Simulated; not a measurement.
Compare A (`CBCN`) with its isomer B (`BN(C)C`).

Computed with an electronic-structure code on PBE0-D4/def2-TZVP structures; ΔE is electronic, products minus reactants. CCSD(T)/CBS is the MP2 limit (def2-TZVPP, def2-QZVPP) plus CCSD(T) − MP2 in def2-TZVPP, frozen cores. DFT in def2-TZVPP. B3LYP here is the variant with VWN-RPA as its local correlation; programs differ in this. One conformer a species, not always the lowest.

Problem. Which isomer does CCSD(T)/CBS put lower? Give the gap. (Estimate.)

Solution. The program gave: B, by 84.7 kJ/mol.

Problem. Give E(B) − E(A) in kJ/mol with MP2/def2-TZVPP, PBE-D4, PBE0-D4, r2SCAN-D4, CCSD(T)/def2-SVP, HF/def2-TZVPP, B3LYP-D4. (Estimate.)

Solution. The calculation gave: MP2/def2-TZVPP -89.8, PBE-D4 -82.5, PBE0-D4 -80.0, r2SCAN-D4 -80.1, CCSD(T)/def2-SVP -112.3, HF/def2-TZVPP -80.3, B3LYP-D4 -87.4. None reverses the order clearly.

Problem. Does the order hold for the free energy at 298.15 K (harmonic terms from PBE0-D4)? (An estimate is asked.)

Solution. The program gave: Yes: G(B) − G(A) = -72.8 kJ/mol, for one conformer each.

Largest T1 diagnostic: 0.012.

The D4 term adds −3.0 kJ/mol with B3LYP and −1.5 kJ/mol with PBE0; it sums over pairs of atoms, weighted by their polarisabilities, and B3LYP, whose exchange is more repulsive, gets the larger term. At CCSD(T), def2-SVP lies −27.6 kJ/mol from the extrapolated value and def2-TZVPP −4.4 kJ/mol.

Wall-clock times of runs on species here (12 atoms): PBE0-D4/def2-TZVPP single point (2 runs), 3.5 to 6 s each; B3LYP-D4/def2-TZVPP single point (2 runs), 5.5 to 9.5 s each; MP2/def2-QZVPP single point (2 runs), 31 to 55 s each; CCSD(T)/def2-TZVPP single point (2 runs), 3.8 to 8.6 min each. They ran on 2 threads of Arm Neoverse V1 (where recorded). Some hosts were shared, so the times are rough. The program was a development build.
